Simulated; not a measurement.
Mt I, configuration [Rn] 5f14 6d(up 4.625, down 2.375) 7s2 (fractional occupations, a model configuration). Method: scalar-relativistic Kohn-Sham, r2SCAN, spin-polarised, spherical densities, finite nucleus; meta-GGA in the generalised Kohn-Sham scheme; Fermi nuclear charge, rms radius 6.02 fm (estimated from 0.836 A^(1/3) + 0.57 fm); computed with a radial shooting solver on a logarithmic mesh with Libxc functionals.

Normalised radial functions P(r) = r R(r), r in bohr:

```
   r/bohr * 6p down (the largest magnitude, 1.07, reaches the edge; | marks zero)
 0.001888                             *
 0.002216                             *
 0.002579                             |*
 0.003027                             |*
 0.003552                             |*
 0.004135                             |*
 0.004853                             |*
 0.005649                             | *
  0.00663                             | *
  0.00778                             | *
 0.009057                             |  *
  0.01063                             |  *
  0.01237                             |   *
  0.01452                             |    *
  0.01704                             |    *
  0.01984                             |    *
  0.02328                             |     *
   0.0271                             |    *
   0.0318                             |   *
  0.03702                             |  *
  0.04345                             |*
  0.05099                            *|
  0.05936                         *   |
  0.06965                       *     |
  0.08109                      *      |
  0.09516                      *      |
   0.1117                        *    |
     0.13                            *|
   0.1526                             |   *
   0.1776                             |       *
   0.2084                             |         *
   0.2426                             |       *
   0.2847                             | *
   0.3341                       *     |
    0.389                 *           |
   0.4565              *              |
   0.5314                 *           |
   0.6236                          *  |
   0.7318                             |        *
    0.852                             |                  *
   0.9998                             |                         *
    1.164                             |                          *
    1.366                             |                       *
    1.603                             |                  *
    1.866                             |            *
     2.19                             |       *
    2.549                             |   *
    2.992                             | *
    3.483                             |*
    4.087                             *
    4.796                             *
    5.583                             *
    6.552                             *
    7.628                             *
    8.951                             *
```

6p down: eigenvalue -51.154 eV, 4 radial nodes at r = 0.0471, 0.133, 0.299, 0.647 bohr, <r> = 1.26 bohr, 90 % of the charge inside 1.80 bohr.

Timing: the calculation behind this took 0.42 s (wall time) on one thread (processor not recorded).
